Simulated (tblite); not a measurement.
C5H10O3Si.
Geometry (GFN2-xTB, Å), atoms numbered from 1 in this order:
```xyz
19
C5H10O3Si angstrom
C      0.8767    2.4456   -0.2023
C      0.7831    1.2988   -0.8586
Si     0.0928   -0.3064   -0.1438
O      1.2596   -1.3646    0.2135
C      2.5885   -1.0713    0.5292
O     -0.9777   -1.0217   -1.1552
C     -2.2542   -1.0820   -0.5919
C     -2.2621   -0.2133    0.6841
O     -0.9411   -0.0612    1.1112
H      1.3049    3.3327   -0.6447
H      0.5221    2.5443    0.8107
H      1.1597    1.2597   -1.8740
H      2.6963   -0.9412    1.6077
H      3.2061   -1.9075    0.2008
H      2.9146   -0.1563    0.0314
H     -2.4762   -2.1262   -0.3515
H     -2.9827   -0.7181   -1.3208
H     -2.8410   -0.6769    1.4852
H     -2.6793    0.7748    0.4617
```

Level: GFN2-xTB in tblite, geometry and Hessian alike; calculated harmonic values, unscaled, isolated species. The method is semi-empirical: single wavenumbers can be off by several per cent or more. One conformer, not necessarily the lowest. The optimisation stopped once no atom felt more than 0.01 eV/Å.

Lowest wavenumbers of the output (negative numbers stand for imaginary wavenumbers):
```
mode    cm-1
  1     -21.3
  2      57.9
  3      74.5
  4      86.2
  5      96.9
  6     130.0
  7     137.9
  8     184.5
  9     260.3
 10     296.0
```

Is this structure a minimum?

Not by this Hessian. 1 mode is imaginary beyond 20i (21i cm⁻¹), so at this level the point lies at or near a first-order saddle. The curvature is small, so loose convergence or finite differences may be the whole cause.

Which atoms move in the imaginary mode?

21i: C1 (terminal =CH2 carbon) 43 %, H11 (vinylic hydrogen) 19 %. These are shares of the mass-weighted motion.

What is the remedy?

Step along that mode in both directions, optimise again with tighter thresholds and repeat the frequencies. The zero-point energy of this point (92.4 kcal/mol) counts the 50 real modes alone, and thermal corrections from it aren't those of a minimum.

Run time: the GFN2-xTB harmonic vibrations run behind this (19 atoms in its input) took 0.66 s (wall time) on one thread of Arm Neoverse V2, with a peak memory of 0.18 GiB. The host was shared with other jobs, which can slow a run.
